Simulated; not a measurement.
Input (wB97X-V/def2-TZVP):

Input:
```yaml
crystal:
  periodic: [false, false, false]
  atoms:
    - {symbol: Re, position_ang: [0.00000000, 0.00000000, 0.00000000]}
    - {symbol: F, position_ang: [-0.00000000, -0.00000000, -1.92957506]}
    - {symbol: F, position_ang: [0.00000000, 0.00000000, 1.92957506]}
basis:
  gaussian:
    orbitals: def2-TZVP
hamiltonian:
  xc: {name: wB97X-V}
magnetization: {spin_polarized: true, initial_magnetization: 5}
relax: {f_tol: 0.003, max_steps: 100}
```

Output:

```
Functional definition: wB97X-V
integrals: 0.04 GiB planned
669 factors; their error is unknown
integrals: 0.07 GiB planned
135 factors; integrals over basis functions are off by at most 1.6e-5 eV
mean field: 0.53 GiB planned
mean field evaluation 1: about -7560.4277 eV, gradient 3.0e1 eV
mean field evaluation 2: about -7558.4846 eV, gradient 4.3e1 eV
mean field evaluation 4: about -7563.4035 eV, gradient 8.6e-1 eV
mean field evaluation 8: about -7563.4356 eV, gradient 1.5e-2 eV
mean field evaluation 16: about -7563.4356 eV, gradient 2.6e-5 eV
mean field -7563.43562517 eV, -277.9511325443 hartree, gradient 2.6e-5 eV, S^2 8.754640; 0 other end points of the search recorded, 0 dependent functions left out
the calculation of the forces begins
reference -7563.43562575 eV, -277.9511325655 hartree; 19, 14 occupied and 83, 88 virtual orbitals, 669 factors
relax step   1: F+E_penalty+E_count = -7563.43562517 eV  Δ(F+E_penalty+E_count) = +0.000e0 eV  max|allowed force component| = 1.817e-1 eV/Å  Δτ_max = 0.0000 Å  (30 SCF iters, accepted)
these checks for a lower state are left out or cut short: starts, cluster_reference, orbital_swaps, neighbouring_geometries, increment
integrals: 0.04 GiB planned
669 factors; their error is unknown
integrals: 0.07 GiB planned
135 factors; integrals over basis functions are off by at most 1.6e-5 eV
mean field: 0.53 GiB planned
mean field -7563.43681196 eV, -277.9511761578 hartree, gradient 1.2e-5 eV, S^2 8.754596; 0 other end points of the search recorded, 0 dependent functions left out
the calculation of the forces begins
reference -7563.43681255 eV, -277.9511761797 hartree; 19, 14 occupied and 83, 88 virtual orbitals, 669 factors
relax step   2: F+E_penalty+E_count = -7563.43681196 eV  Δ(F+E_penalty+E_count) = -1.187e-3 eV  max|allowed force component| = 6.471e-3 eV/Å  Δτ_max = 0.0067 Å  (32 SCF iters, accepted)
these checks for a lower state are left out or cut short: starts, cluster_reference, orbital_swaps, neighbouring_geometries, increment
integrals: 0.04 GiB planned
669 factors; their error is unknown
integrals: 0.07 GiB planned
135 factors; integrals over basis functions are off by at most 1.6e-5 eV
mean field: 0.53 GiB planned
mean field -7563.43681343 eV, -277.9511762119 hartree, gradient 1.2e-5 eV, S^2 8.754598; 0 other end points of the search recorded, 0 dependent functions left out
the calculation of the forces begins
reference -7563.43681402 eV, -277.9511762338 hartree; 19, 14 occupied and 83, 88 virtual orbitals, 669 factors
relax step   3: F+E_penalty+E_count = -7563.43681343 eV  Δ(F+E_penalty+E_count) = -1.471e-6 eV  max|allowed force component| = 3.300e-5 eV/Å  Δτ_max = 0.0002 Å  (24 SCF iters, accepted)
integrals: 0.04 GiB planned
669 factors; their error is unknown
integrals: 0.07 GiB planned
135 factors; integrals over basis functions are off by at most 1.6e-5 eV
mean field: 0.53 GiB planned
mean field evaluation 32: about -7560.4630 eV, gradient 3.0e1 eV
mean field -7563.43681343 eV, -277.9511762119 hartree, gradient 1.2e-5 eV, S^2 8.754598; 1 other end points of the search recorded, 0 dependent functions left out
the calculation of the forces begins
reference -7563.43681402 eV, -277.9511762338 hartree; 19, 14 occupied and 83, 88 virtual orbitals, 669 factors
Total energy: -7563.43681402 eV, -277.9511762338 hartree
Atom 0 at     0.000000     0.000000     0.000000 Å, force     0.000000    -0.000000    -0.000000 eV/Å
Atom 1 at    -0.000000    -0.000000    -1.923072 Å, force     0.000000     0.000000     0.000033 eV/Å
Atom 2 at    -0.000000    -0.000000     1.923072 Å, force     0.000000     0.000000    -0.000033 eV/Å
Dipole moment:    -0.000000    -0.000000     0.000000 e Å
```

The spin state was set by rule; other spins were not relaxed.
